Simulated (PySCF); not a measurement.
Species: trans-Mo(C2H4)2(CO)4, C₈H₈MoO₄ (singlet state).
SMILES: `[O+]#[C-]->[Mo]12(<-[C-]#[O+])(<-[C-]#[O+])(<-[C-]#[O+])(<-[CH2]=[CH2]->1)<-[CH2]=[CH2]->2`

The closed-shell ground state was solved at several levels (PySCF, density fitting, gas phase). Geometry: PBE0-D3(BJ)/def2-SVP; no solvent, vibrations or thermal averaging. Atoms past krypton carry effective core potentials; spin–orbit coupling is left out. The dipole stays under 0.02 D at every level.

```csv
level,basis functions,HOMO (eV),LUMO (eV),gap (eV)
B3LYP/def2-SVPD,350,-6.65,-1.54,5.11
PBE0/pcSseg-1 (def2-TZVP on Mo),284,-6.83,-1.22,5.61
```

Problem. Estimate the row for B3LYP/pcSseg-1 (def2-TZVP on Mo), a basis of 284 functions; the other rows only guide the guess.

Solution. HOMO -6.63 eV, LUMO -1.44 eV, gap 5.19 eV.

Problem. Over all these levels, which gives the widest orbital gap and which the narrowest?

Solution. PBE0/pcSseg-1 (def2-TZVP on Mo) (global hybrid, 25 % exact exchange) has the widest, 5.61 eV, and B3LYP/def2-SVPD (global hybrid, 20 % exact exchange) the narrowest, 5.11 eV. Functional and basis both differ between the two, so the spread mixes both effects.

Wall times with 21 atoms in the input: B3LYP/pcSseg-1 Mo:def2-TZVP NMR shielding, 44 s; PBE0/pcSseg-1 Mo:def2-TZVP NMR shielding, 58 s; TDDFT B3LYP/def2-SVPD, 97 s. They ran on 2 threads of Intel Xeon 6975P-C. The times give a sense of scale, and aren't a controlled comparison. The hosts were shared, so the times are rough.
